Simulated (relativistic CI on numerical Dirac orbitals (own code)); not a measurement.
# Es⁴⁺ (5f9) in a crystal field

Calculated by Dirac-Coulomb-Breit CI, KLI orbitals optimised for each configuration, a model potential for QED, valence Slater integrals scaled by 0.85, one configuration in a parametric crystal field (own radial code).

Field parameters in Wybourne normalisation. The field is a parameter set, without covalency.

S and J are read from ⟨S²⟩ = S(S + 1) and ⟨J²⟩ = J(J + 1) of each level; they are not fictitious spins.

D4h, B20 = 7320, B40 = 3260, B44 = 4940, B60 = -1820, B64 = -1930 cm⁻¹, the lowest 16 levels:

| E (cm⁻¹) | Degeneracy | Irrep | S | J |
| --- | --- | --- | --- | --- |
| 0.0 | 2 | Γ6 | 2.21 | 7.49 |
| 1261 | 2 | Γ7 | 2.19 | 7.46 |
| 2099 | 2 | Γ7 | 2.18 | 7.46 |
| 2521 | 2 | Γ6 | 2.17 | 7.47 |
| 2933 | 2 | Γ7 | 2.16 | 7.43 |
| 2994 | 2 | Γ6 | 2.17 | 7.45 |
| 3681 | 2 | Γ6 | 2.18 | 7.38 |
| 3726 | 2 | Γ7 | 2.18 | 7.37 |
| 9041 | 2 | Γ7 | 1.89 | 5.00 |
| 9056 | 2 | Γ6 | 1.88 | 4.92 |
| 9753 | 2 | Γ6 | 1.93 | 5.09 |
| 9936 | 2 | Γ7 | 2.08 | 5.47 |
| 10076 | 2 | Γ6 | 1.93 | 5.07 |
| 10177 | 2 | Γ7 | 2.24 | 6.18 |
| 10297 | 2 | Γ7 | 2.23 | 6.07 |
| 10769 | 2 | Γ6 | 2.18 | 5.83 |

Principal g values of the ground doublet: 0.00, 0.00, 19.18.

D4h, B20 = 4550, B40 = -3090, B44 = -410, B60 = 2010, B64 = 1880 cm⁻¹, the lowest 10 levels:

```
E (cm⁻¹)  Degeneracy  Irrep     S     J
     0.0           2     Γ7  2.20  7.50
    90.3           2     Γ6  2.19  7.50
     314           2     Γ7  2.19  7.49
     733           2     Γ6  2.18  7.48
    1157           2     Γ6  2.17  7.47
    1520           2     Γ7  2.17  7.46
    1790           2     Γ7  2.18  7.47
    1934           2     Γ6  2.18  7.47
    8275           2     Γ7  1.84  4.74
    8346           2     Γ6  1.97  5.16
```

Principal g values of the ground doublet: 0.00, 0.00, 16.65.

The next free-ion level lies 8104 cm⁻¹ above the lowest; the field splits the ground level into components whose J stays near 15/2 as long as their spread is small against that gap.

Levels of this model without a field, named by their leading LS term: ⁶H°15/2 0, ⁴F°9/2 8104, ⁶F°11/2 8418, ⁶H°13/2 9454, ⁶H°11/2 13922, ⁴D°3/2 14568, ⁶H°9/2 15451, ⁶F°7/2 16192 cm⁻¹.
